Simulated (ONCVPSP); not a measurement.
# PBEsol ONCV dataset for Nd (Z = 60), scalar-relativistic all-electron reference.

The input file (ONCVPSP 4.0.1):

```
# ATOM AND REFERENCE CONFIGURATION
# atsym  z   nc   nv     iexc    psfile
  Nd 60.00   12    2  -116133      upf
#
#   n    l    f
    1    0    2.00
    2    0    2.00
    2    1    6.00
    3    0    2.00
    3    1    6.00
    3    2   10.00
    4    0    2.00
    4    1    6.00
    4    2   10.00
    4    3    3.00
    5    0    2.00
    5    1    6.00
    5    2    1.00
    6    0    2.00
#
# PSEUDOPOTENTIAL AND OPTIMIZATION
# lmax
    2
#
#   l,   rc,      ep,       ncon, nbas, qcut
    0    3.60    0.00    4    8    1.80
    1    2.85    0.10    4    9    2.40
    2    2.80    0.00    3    8    6.30
#
# LOCAL POTENTIAL
# lloc, lpopt,  rc(5),   dvloc0
    4    5    2.35    0.00
#
# VANDERBILT-KLEINMAN-BYLANDER PROJECTORs
# l, nproj, debl
    0    1    3.70
    1    3    2.50
    2    2    0.30
#
# MODEL CORE CHARGE
# icmod, fcfact, rcfact
    0    0.00    0.00
#
# LOG DERIVATIVE ANALYSIS
# epsh1, epsh2, depsh
   -2.00    5.00    0.02
#
# OUTPUT GRID
# rlmax, drl
    6.00    0.01
#
# TEST CONFIGURATIONS
# ncnf
    4
# nvcnf
#   n    l    f
    2
    5    2    1.00
    6    0    1.00
#
    2
    5    2    1.00
    6    0    0.00
#
    2
    5    2    1.00
    6    0    1.50
#
    2
    5    2    2.00
    6    0    1.00
#
```

Command:

```bash
oncvpsp.x < Nd.dat > Nd.out
```

The program printed (shortened: citation, most of the input echo, consistency checks and plot data are left out):

```
[... start of the log left out ...]
 for l=   0

    Fraction of norm inside rc  0.377636
    Optimizing pswf for qcut=   1.79 a_B^-1,  ecut=   1.61 Ha
    Residual kinetic energy error=  7.73D-04 Ha

    Energy error per electron        Cutoff
         Ha          eV             Ha
         0.01000     0.27211        0.81
         0.00100     0.02721        1.63
         0.00010     0.00272        6.36
         0.00001     0.00027       12.54

   Wellstate for l =  1  n =  6
     eigenvalue =   0.1000
     asymptotic potential =   0.6000
     half-point radius =  5.2409

   Wellstate for l =  1  n =  8
     eigenvalue =   2.6000
     asymptotic potential =   3.1000
     half-point radius =  4.5808

   Wellstate for l =  1  n = 10
     eigenvalue =   5.1000
     asymptotic potential =   5.6000
     half-point radius =  5.0172

Calculating optimized projector #   1

 for l=   1

    Fraction of norm inside rc  0.162923
    Optimizing pswf for qcut=   2.40 a_B^-1,  ecut=   2.87 Ha

optimize: ERROR ps0norm > uunorm, code will stop
```

The run stopped because the continuity conditions at rc already need more norm inside rc than the all-electron wave has, so norm conservation cannot be met.

The run took about 0.81 s on one core of a shared server CPU.
